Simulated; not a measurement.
Two members of one family (Series CuX(C2H4)), computed with an electronic-structure code in the gas phase. The two geometries come from different levels. Binding counts from free atoms in the multiplicity of their measured ground term, without zero-point energy. Names give formal oxidation states. A dash marks a value that wasn't run or was left out as unsound. The structures are stationary points that may keep the symmetry of their start. Remarks come from the PBE and PBE0 runs and from stability tests at other levels; not every state was tested. A HOMO above zero means that the electron is unbound at that level and held by the basis, or that self-interaction error raises the level; the energy of removing that electron tells which.

First: Cu(C2H4)Br (singlet, charge 0, PBE0-D4/def2-SVP geometry).

```xyz
8

Cu    0.7080   -0.1501    0.9859
C    -0.5640   -0.5806   -0.5697
C    -0.2636    0.7555   -0.5821
H    -0.0133   -1.2941   -1.1925
H    -1.4756   -0.9547   -0.0913
H    -0.9247    1.4927   -0.1147
H     0.5369    1.1529   -1.2154
Br    1.9963   -0.4216    2.7797
```

```json
{"level": "PBE-D4/def2-SVP", "HOMO (eV)": "-5.44", "LUMO (eV)": "-2.73", "gap (eV)": "2.71", "vertical EA (eV)": "–", "binding per atom (eV)": "3.83"}
{"level": "PBE-D4/def2-TZVPD", "HOMO (eV)": "-5.85", "LUMO (eV)": "-3.00", "gap (eV)": "2.85", "vertical EA (eV)": "0.28", "binding per atom (eV)": "3.76"}
{"level": "r2SCAN-D4/def2-TZVPD", "HOMO (eV)": "-6.05", "LUMO (eV)": "-2.86", "gap (eV)": "3.19", "vertical EA (eV)": "0.27", "binding per atom (eV)": "3.72"}
{"level": "PBE0-D4/def2-SVP", "HOMO (eV)": "-6.67", "LUMO (eV)": "-1.90", "gap (eV)": "4.77", "vertical EA (eV)": "–", "binding per atom (eV)": "3.74"}
{"level": "PBE0-D4/def2-TZVPD", "HOMO (eV)": "-7.02", "LUMO (eV)": "-2.13", "gap (eV)": "4.89", "vertical EA (eV)": "0.31", "binding per atom (eV)": "3.67"}
```

Metal–donor distances: 2 × C 2.06 Å, 1 × Br 2.22 Å. Remarks: HOMO above zero (-1 doublet).

Second: Cu(C2H4)Cl (singlet, charge 0, PBE-D4/def2-SVP geometry).

```csv
atom,x (Å),y (Å),z (Å)
Cu1,-1.072,0.019,0.597
C2,0.735,-0.634,-0.057
C3,0.452,0.612,-0.604
H4,1.369,-0.734,0.840
H5,0.540,-1.563,-0.621
H6,0.025,0.708,-1.617
H7,0.854,1.537,-0.157
Cl8,-2.904,0.055,1.618
```

Task: Estimate the same table for the second.

Result: 
```tsv
level	HOMO (eV)	LUMO (eV)	gap (eV)	vertical EA (eV)	binding per atom (eV)
PBE-D4/def2-SVP	-5.54	-2.76	2.78	–	3.88
PBE-D4/def2-TZVPD	-6.06	-3.07	2.98	0.29	3.81
r2SCAN-D4/def2-TZVPD	-6.26	-2.93	3.33	0.28	3.77
PBE0-D4/def2-SVP	-6.90	-1.92	4.98	–	3.77
PBE0-D4/def2-TZVPD	-7.39	-2.19	5.20	0.33	3.71
```

Metal–donor distances: 2 × C 2.03 Å, 1 × Cl 2.10 Å. Remarks: HOMO above zero (-1 doublet).

Cost: 20 timed runs behind this (inputs of 8 atoms) needed 1 to 14 s of wall time each (median 4.6 s), on 4 threads of Arm Neoverse V1 or Arm Neoverse V2. Among them: PBE-D4/def2-SVP single point (2 runs), 1 to 1.4 s each; PBE0-D4/def2-SVP single point (2 runs), 1.3 to 1.9 s each; PBE-D4/def2-TZVPD single point (4 runs), 2.3 to 6.5 s each; PBE0-D4/def2-TZVPD single point (4 runs), 2.9 to 13 s each; r2SCAN-D4/def2-TZVPD single point (4 runs), 4.5 to 14 s each; PBE0-D4/def2-SVP relaxation, 9 s. Launch command: `dft run in.yaml --threads 4 --pin off --events-out ev --progress --plain --max-ram 3916MiB`. The times give a sense of scale, and aren't a controlled comparison. The hosts were shared, so the times are rough. The program was a development build.
